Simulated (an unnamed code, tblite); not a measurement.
Removing and adding an electron: Rh(trop)3 (C₂₁H₁₅O₆Rh). Charge 0, multiplicity 1. Geometry: r2SCAN-D4/def2-SVP. The unnamed code, gas phase; energy differences of separate SCF runs; the oxidised species was run as a doublet alone; the reduced species was run as a doublet alone.

| atom | x (Å) | y (Å) | z (Å) |
| --- | --- | --- | --- |
| Rh1 | -0.001 | 0.004 | -0.001 |
| O2 | 1.005 | -0.112 | 1.730 |
| C3 | 2.131 | 0.518 | 1.711 |
| C4 | 2.915 | 0.506 | 2.887 |
| C5 | 4.155 | 1.078 | 3.158 |
| C6 | 4.988 | 1.841 | 2.334 |
| C7 | 4.745 | 2.210 | 1.007 |
| C8 | 3.655 | 1.926 | 0.188 |
| C9 | 2.475 | 1.191 | 0.446 |
| O10 | 1.608 | 1.089 | -0.504 |
| H11 | 2.438 | -0.058 | 3.696 |
| H12 | 4.529 | 0.899 | 4.172 |
| H13 | 5.929 | 2.187 | 2.773 |
| H14 | 5.527 | 2.813 | 0.533 |
| H15 | 3.680 | 2.324 | -0.832 |
| O16 | -1.611 | -1.007 | 0.635 |
| C17 | -2.490 | -0.259 | 1.212 |
| C18 | -3.673 | -0.873 | 1.683 |
| C19 | -4.774 | -0.336 | 2.345 |
| C20 | -5.028 | 0.983 | 2.734 |
| C21 | -4.198 | 2.092 | 2.533 |
| C22 | -2.952 | 2.172 | 1.917 |
| C23 | -2.156 | 1.173 | 1.312 |
| O24 | -1.029 | 1.530 | 0.797 |
| H25 | -3.690 | -1.949 | 1.479 |
| H26 | -5.556 | -1.061 | 2.595 |
| H27 | -5.975 | 1.168 | 3.250 |
| H28 | -4.581 | 3.044 | 2.917 |
| H29 | -2.481 | 3.160 | 1.873 |
| O30 | 0.898 | -1.570 | -0.857 |
| C31 | 0.524 | -1.773 | -2.076 |
| C32 | 1.108 | -2.853 | -2.775 |
| C33 | 0.898 | -3.315 | -4.072 |
| C34 | 0.041 | -2.833 | -5.066 |
| C35 | -0.825 | -1.738 | -4.969 |
| C36 | -1.053 | -0.874 | -3.901 |
| C37 | -0.485 | -0.838 | -2.607 |
| O38 | -0.874 | 0.093 | -1.803 |
| H39 | 1.839 | -3.395 | -2.165 |
| H40 | 1.499 | -4.188 | -4.349 |
| H41 | 0.048 | -3.368 | -6.021 |
| H42 | -1.417 | -1.523 | -5.865 |
| H43 | -1.786 | -0.076 | -4.054 |

In the def2 sets Rh takes a core potential; there is no spin–orbit coupling. The xTB rows come from tblite. B3LYP takes the VWN-RPA correlation. Single mean-field runs in def2-TZVP are fitted with def2-universal-jkfit. HOMO above LUMO, or a gap near zero within one spin, warns that the state may not be the lowest or that an electron is smeared out.

Problem. Estimate orbital energies and vertical ionisation energies and electron affinities at: GFN1-xTB; GFN2-xTB; PBE-D4/def2-TZVP; BLYP-D4/def2-TZVP; r2SCAN-D4/def2-TZVP; B3LYP-D4/def2-TZVP; PBE0-D4/def2-TZVP; r2SCAN0-D4/def2-TZVP.

Solution. 
```json
{"level": "GFN1-xTB", "−HOMO (eV)": "10.76", "vertical IE (eV)": "12.51", "−LUMO (eV)": "8.61", "vertical EA (eV)": "7.03", "HOMO–LUMO gap (eV)": "2.15", "IE − EA (eV)": "5.47", "remarks": "–"}
{"level": "GFN2-xTB", "−HOMO (eV)": "9.63", "vertical IE (eV)": "11.42", "−LUMO (eV)": "7.72", "vertical EA (eV)": "6.12", "HOMO–LUMO gap (eV)": "1.92", "IE − EA (eV)": "5.30", "remarks": "–"}
{"level": "PBE-D4/def2-TZVP", "−HOMO (eV)": "4.67", "vertical IE (eV)": "–", "−LUMO (eV)": "2.58", "vertical EA (eV)": "1.09", "HOMO–LUMO gap (eV)": "2.09", "IE − EA (eV)": "–", "remarks": "HOMO above zero (-1 doublet), gap within one spin near zero (-1 doublet), restricted SCF unstable in HF (singlet)"}
{"level": "BLYP-D4/def2-TZVP", "−HOMO (eV)": "4.53", "vertical IE (eV)": "–", "−LUMO (eV)": "2.41", "vertical EA (eV)": "0.98", "HOMO–LUMO gap (eV)": "2.11", "IE − EA (eV)": "–", "remarks": "HOMO above zero (-1 doublet), gap within one spin near zero (-1 doublet), restricted SCF unstable in HF (singlet)"}
{"level": "r2SCAN-D4/def2-TZVP", "−HOMO (eV)": "4.85", "vertical IE (eV)": "6.56", "−LUMO (eV)": "2.48", "vertical EA (eV)": "1.01", "HOMO–LUMO gap (eV)": "2.36", "IE − EA (eV)": "5.55", "remarks": "HOMO above zero (-1 doublet), gap within one spin near zero (+1 doublet), gap within one spin near zero (-1 doublet), restricted SCF unstable in HF (singlet)"}
{"level": "B3LYP-D4/def2-TZVP", "−HOMO (eV)": "5.59", "vertical IE (eV)": "6.86", "−LUMO (eV)": "1.95", "vertical EA (eV)": "0.87", "HOMO–LUMO gap (eV)": "3.64", "IE − EA (eV)": "5.99", "remarks": "HOMO above zero (-1 doublet), restricted SCF unstable in HF (singlet)"}
{"level": "PBE0-D4/def2-TZVP", "−HOMO (eV)": "5.80", "vertical IE (eV)": "6.90", "−LUMO (eV)": "1.79", "vertical EA (eV)": "0.77", "HOMO–LUMO gap (eV)": "4.01", "IE − EA (eV)": "6.13", "remarks": "HOMO above zero (-1 doublet), restricted SCF unstable in HF (singlet)"}
{"level": "r2SCAN0-D4/def2-TZVP", "−HOMO (eV)": "5.94", "vertical IE (eV)": "6.97", "−LUMO (eV)": "1.74", "vertical EA (eV)": "0.74", "HOMO–LUMO gap (eV)": "4.20", "IE − EA (eV)": "6.23", "remarks": "HOMO above zero (-1 doublet), restricted SCF unstable in HF (singlet)"}
```

Run but left out: PBE-D4/def2-TZVP, BLYP-D4/def2-TZVP (charge +1 doublet: an occupied level 0.06 to 0.07 eV above an empty one).   A HOMO above zero means that the electron is unbound at that level or that self-interaction error raises the level; the energy of removing that electron tells which. Raw xTB energy differences between charge states are shifted by several eV; the methods need an empirical correction for them. Sets without diffuse functions give affinities that are too small.

Wall time of the runs with 43 atoms in the input: PBE-D4/def2-TZVP single point in the unnamed code (2 runs), 13 to 21 s each on one NVIDIA H100 GPU, with 2 threads; BLYP-D4/def2-TZVP single point in the unnamed code (2 runs), 9 to 26 s each on one NVIDIA H100 GPU, with 2 threads; B3LYP-D4/def2-TZVP single point in the unnamed code (3 runs), 12 to 34 s each on one NVIDIA H100 GPU, with 2 threads; PBE0-D4/def2-TZVP single point in the unnamed code (3 runs), 13 to 71 s each on one NVIDIA H100 GPU, with 2 threads; r2SCAN-D4/def2-TZVP single point in the unnamed code (3 runs), 19 to 80 s each on one NVIDIA H100 GPU, with 2 threads; r2SCAN0-D4/def2-TZVP single point in the unnamed code (3 runs), 13 s to 2.6 min each on one NVIDIA H100 GPU, with 2 threads. They ran on 2 threads of AMD EPYC 7R13, plus one NVIDIA H100 GPU. The hosts and some GPUs were shared, so the times are rough. The unnamed code was a development build.
